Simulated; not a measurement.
`F[SiH](Cl)S[SiH2]Cl` + `ClC1(Br)O[SiH2]1` → `F[Si](Cl)(Cl)S[SiH2]Cl` + `BrC1O[SiH2]1`  (redistribution)

Isolated molecules relaxed with PBE0-D4/def2-TZVP; ΔE leaves out vibrations. CBS: MP2 limit from def2 TZ/QZ plus the TZ coupled-cluster correction, frozen cores. DFT in def2-TZVPP. For Br outer-core shells are correlated without core-valence functions, which leaves a few kJ/mol of doubt a bond. Scalar relativity is left out up to krypton. Each species was taken in one conformer, which may not be the lowest.

Is it downhill or uphill in electronic energy at CCSD(T)/CBS, and by how much? (Best estimate.)

The program gave: Downhill: ΔE = -163.7 kJ/mol.

What do these levels give: PBE-D4, r2SCAN-D4, HF/def2-TZVPP, SCS-MP2/def2-TZVPP, CCSD(T)/def2-TZVPP, MP2/CBS(def2)? (Estimate.)

Computed: PBE-D4 -155.1, r2SCAN-D4 -164.7, HF/def2-TZVPP -173.0, SCS-MP2/def2-TZVPP -162.0, CCSD(T)/def2-TZVPP -162.7, MP2/CBS(def2) -165.8 kJ/mol.

Largest T1 diagnostic among the species: 0.012.

In def2-TZVPP, CCSD(T) changes the Hartree–Fock value by +10.3 kJ/mol (the triples alone add +2.7 kJ/mol) and MP2 changes it by +8.2 kJ/mol. From PBE to PBE0 (25 % exact exchange), in def2-TZVPP and without D4, ΔE moves by −8.1 kJ/mol.

Wall times of runs on species here: PBE0-D4/def2-TZVP vibrational analysis (2 runs), 1.8 to 2.2 min each. They ran on 2 to 4 threads of Arm Neoverse V2 or Intel Xeon Platinum 8175M. Shared hosts; development build.
